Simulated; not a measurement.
Relaxed structures of CH₃BClF, singlet (PBE0-D4/def2-TZVP; forces vanish, vibrations not checked; lower isomers may exist, and structures with a doubtful reference or unclear bonds are left out; Å). Computed with an electronic-structure code (basis: def2-TZVPP); correlated methods freeze the cores.

Question: Rank them by CCSD(T) energy, lowest first, and give each one's height above the lowest. Links in brackets join atoms within 1.22 times the sum of their covalent radii (1.1 for two metals). (An estimate is asked for; the value comes from the calculation.)
A.
CH₃BClF ([F][CH][BH][ClH])
```
7
angstrom
F -0.0569 0.6379 -1.6872
C -0.2259 0.3791 -0.3710
B 0.1691 -0.8496 0.2231
Cl -0.1218 -0.6582 2.1424
H -0.6848 1.2257 0.1337
H -1.1257 -1.4271 2.4403
H 0.6706 -1.8930 -0.0199
```
B.
CH₃BClF ([F][CH2][BH][Cl])
```
7
angstrom
F 0.3970 0.7233 -1.6146
C -0.0453 0.6213 -0.3067
B 0.1022 -0.8148 0.2829
Cl -0.4201 -1.0785 1.9248
H -1.0961 0.9412 -0.2688
H 0.5128 1.3425 0.3066
H 0.5494 -1.7351 -0.3243
```
C.
CH₃BClF ([CH3][B]([F])[Cl])
```
7
angstrom
F -0.7096 1.0206 1.3901
C 0.2360 0.0546 -0.7092
B -0.2505 -0.0466 0.7620
Cl -0.2346 -1.5444 1.6833
H -0.5887 0.4013 -1.3412
H 1.0164 0.8186 -0.7870
H 0.6157 -0.8832 -1.1101
```

Answer: Computed: C (0.000 eV), B (2.632 eV), A (5.751 eV). Heights count from the lowest.

T1 diagnostic: at most 0.013.

For scale, one of the runs: CCSD(T)/def2-TZVPP, 177 basis functions, launched by `dft run in.yaml --threads 2 --pin off --events-out ev --progress --plain --max-ram 4352MiB`. Time: 53 s of wall clock on 2 CPU threads of an Arm Neoverse V2; the host was shared. Peak host memory: 1.7 GiB.
